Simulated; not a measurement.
`Cl[SiH2][NH][GeH2][Cl]` + `COC(C)C` → `CC(C)O[SiH2]Cl` + `C[NH][GeH2][Cl]`  (formal exchange of groups at the Si–N bond)

Calculated with an electronic-structure code (gas phase, PBE0-D4/def2-TZVP geometries, no zero-point term in ΔE). CCSD(T)/CBS adds triple-zeta CCSD(T) − MP2 to the extrapolated MP2 energy (def2 sets, frozen cores). Functionals use def2-TZVPP. For Ge outer-core shells are correlated without core-valence functions, which leaves a few kJ/mol of doubt a bond. Scalar relativity is left out up to krypton. Each species was taken in one conformer, which may not be the lowest.

```json
{"level": "PBE0", "ΔE (eV)": "-0.42"}
{"level": "CCSD(T)/def2-TZVPP", "ΔE (eV)": "-0.44"}
{"level": "SCS-MP2/def2-QZVPP", "ΔE (eV)": "-0.47"}
{"level": "CCSD/CBS(def2)", "ΔE (eV)": "-0.46"}
```

Question: What does CCSD(T)/CBS give? (Best estimate.)

Answer: the program gave: -0.45 eV. The listed levels differ from it by 0.03, 0.01, -0.02, -0.01 eV.

Largest T1 diagnostic among the species: 0.010.

CCSD(T)/CBS has its own doubt, a few kJ/mol and more with outer-core shells, so smaller differences from it don't rank the levels.

Wall-clock times of runs on species here: PBE0-D4/def2-TZVP vibrational analysis (2 runs), 1.8 to 3.2 min each. They ran on 4 threads of Arm Neoverse V2 or Intel Xeon at 2.8 GHz. Shared hosts; development build.
